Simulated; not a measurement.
C₅H₁₅SSi₂, charge +1, singlet, at a GFN2-xTB geometry (a state made from the parent by changing its charge). Base run: MP2/6-31G run with an electronic-structure code.

Here is a job for the program.
Input:
```yaml
crystal:
  periodic: [false, false, false]
  atoms:
    - {symbol: C, position_ang: [1.85306372, 2.04858704, -0.15188527]}
    - {symbol: Si, position_ang: [1.93452266, 0.18613151, 0.13532431]}
    - {symbol: C, position_ang: [3.64552364, -0.55117050, 0.37981214]}
    - {symbol: S, position_ang: [0.34185091, -1.10584780, 0.18837470]}
    - {symbol: Si, position_ang: [-1.79152000, -0.07961874, -0.13477463]}
    - {symbol: C, position_ang: [-1.57360711, 0.82085730, -1.79214719]}
    - {symbol: C, position_ang: [-2.84966398, -1.64538971, -0.16182313]}
    - {symbol: C, position_ang: [-1.94541281, 1.01935423, 1.40518948]}
    - {symbol: H, position_ang: [0.86941540, 2.46308422, 0.05697821]}
    - {symbol: H, position_ang: [2.57346791, 2.57042461, 0.47629772]}
    - {symbol: H, position_ang: [2.09902086, 2.28861105, -1.18517101]}
    - {symbol: H, position_ang: [4.30855435, -0.28987968, -0.44350969]}
    - {symbol: H, position_ang: [4.10376620, -0.18207332, 1.29601523]}
    - {symbol: H, position_ang: [3.60216298, -1.63676197, 0.44441097]}
    - {symbol: H, position_ang: [-1.17590050, 0.15670398, -2.55583275]}
    - {symbol: H, position_ang: [-0.91455255, 1.68281394, -1.72558414]}
    - {symbol: H, position_ang: [-2.53434163, 1.18049477, -2.14964821]}
    - {symbol: H, position_ang: [-2.74496372, -2.21023455, 0.76210557]}
    - {symbol: H, position_ang: [-3.90357982, -1.41055740, -0.28521230]}
    - {symbol: H, position_ang: [-2.56258832, -2.30447170, -0.97845242]}
    - {symbol: H, position_ang: [-2.94907270, 1.42908609, 1.47516106]}
    - {symbol: H, position_ang: [-1.76610770, 0.45127496, 2.31498732]}
    - {symbol: H, position_ang: [-1.25635316, 1.86044125, 1.40088767]}
basis:
  gaussian:
    orbitals: 6-31G
total_charge: 1
magnetization: {spin_polarized: false}
correlation: {method: mp2}
```

The job was repeated with other settings on one machine. Differences are taken from the largest basis of the Pople family in the series, which isn't the basis-set limit (6-311+G(2d,p): -1174.571539 Eh). The cheapest run took about 2.1 core-seconds (a rough figure).

| setting | basis functions | cost, times the cheapest (rough) | difference in total energy (mEh) |
|---|---|---|---|
| STO-3G | 67 | 1 | 14072.06 |
| 6-31G | 114 | 3 | 858.02 |
| 6-31G* | 162 | 3 | 353.77 |
| 6-31G** | 207 | 4 | 233.91 |
| 6-311G** | 261 | 7 | 85.53 |
| 6-311+G(2d,p) | 330 | 20 | reference |

Times come from a shared machine, hold the start-up and are rough. Total energies converge more slowly with the basis than energy differences do.
